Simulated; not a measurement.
Consider the substitution at a C–C bond: `CCCC=O` + `B[SeH]` → `B[Se]C=O` + propane.

Gas-phase electronic energies from the program, PBE0-D4/def2-TZVP geometries. CBS: MP2 limit from def2 TZ/QZ plus the TZ coupled-cluster correction, frozen cores. DFT in def2-TZVPP. B3LYP here is the variant with VWN-RPA as its local correlation; programs differ in this. For Se outer-core shells are correlated without core-valence functions, which leaves a few kJ/mol of doubt a bond. Scalar relativity is left out up to krypton. Each species was taken in one conformer, which may not be the lowest.

CCSD(T)/CBS gives -3.0 kJ/mol.

Problem. Another level gave +2.1 kJ/mol. Which?
A. BHLYP/def2-TZVPP
B. B3LYP/def2-TZVPP
C. revPBE/def2-TZVPP
D. r2SCAN0/def2-TZVPP

Solution. A. BHLYP 2.1, r2SCAN0 -4.5, B3LYP -9.7, revPBE -19.7 kJ/mol.

Problem. What do rigid-rotor, harmonic-oscillator terms from PBE0-D4/def2-TZVP frequencies (298.15 K, 1 bar) make of the CCSD(T)/CBS value? (Estimate.)

Solution. Computed: ΔZPE = +4.9 kJ/mol, ΔH = +2.0 kJ/mol, ΔS = -4 J/(mol·K), ΔG = +3.1 kJ/mol.

Largest T1 diagnostic among the species: 0.016.

From PBE to PBE0 (25 % exact exchange), in def2-TZVPP and without D4, ΔE moves by +10.6 kJ/mol. Leaving LDA and LC-ωPBE aside and taking each functional with its dispersion term where it has one, the values, not all of them listed here, spread over 21.5 kJ/mol, from BLYP-D4 to ωB97X-V. LDA lies +9.2 kJ/mol from PBE without D4. At CCSD(T), def2-SVP lies +15.9 kJ/mol from the extrapolated value and def2-TZVPP +0.3 kJ/mol.

CCSD(T)/CBS has its own doubt, a few kJ/mol and more with outer-core shells, so smaller differences from it don't rank the levels.

Wall-clock times of runs on species here (5 to 13 atoms): BLYP-D4/def2-TZVPP single point (4 runs), 1.2 to 3.2 s each; LC-wPBE/def2-TZVPP single point (2 runs), 2.4 to 3.5 s each; PBE0-D4/def2-TZVP relaxation (4 runs), 9.5 to 52 s each; PBE0-D4/def2-TZVP vibrational analysis (4 runs), 31 s to 2.5 min each. They ran on 2 to 4 threads of Arm Neoverse V1 or Arm Neoverse V2 (where recorded). Some hosts were shared with other jobs. The program was a development build.
